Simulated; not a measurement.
# Worked example: CH2ClF + Ga(CH3)Cl → CH2F + Ga(CH3)Cl2

Species: CH2ClF `FCCl`, singlet; Ga(CH3)Cl, doublet; CH2F `[CH2]F`, doublet; Ga(CH3)Cl2, singlet. A radical takes Cl: the energy is the difference in strength between the C–Cl bond broken and the Ga–Cl bond made.

Shapes, held fixed at every level: PBE0-D4/def2-TZVP. Programs: an electronic-structure code. Electronic energies: no zero-point or thermal term.

At CCSD(T)/def2-TZVPP; 1 Eh = 2625.50 kJ/mol:

```
   species   energy (Eh)
    CH2ClF   -598.693144
 Ga(CH3)Cl  -2423.052897
      CH2F   -138.893050
Ga(CH3)Cl2  -2882.883644
```

Work out ΔE of the reaction at this level.


1. Products less reactants: (-138.893050) + (-2882.883644) − [(-598.693144) + (-2423.052897)] = -0.030653 Eh = -80.5 kJ/mol.

Other levels give -119.1 (HF/def2-SVP) to -69.9 kJ/mol (B3LYP-D4/def2-TZVPP). No measured value is set beside it here. Open shells run unrestricted. Relativity is left out for Ga. Outer-core shells of Ga are correlated, in sets that cover them unevenly. The median of the other levels is -89.3 kJ/mol.

Run times: 19 timed runs behind this (inputs of 4 to 7 atoms) took 0.35 s to 1.8 min of wall time each (median 3.1 s), on 2 to 4 threads of Arm Neoverse V1 or Arm Neoverse V2 (where recorded). Some hosts were shared with other jobs. The program was a development build.
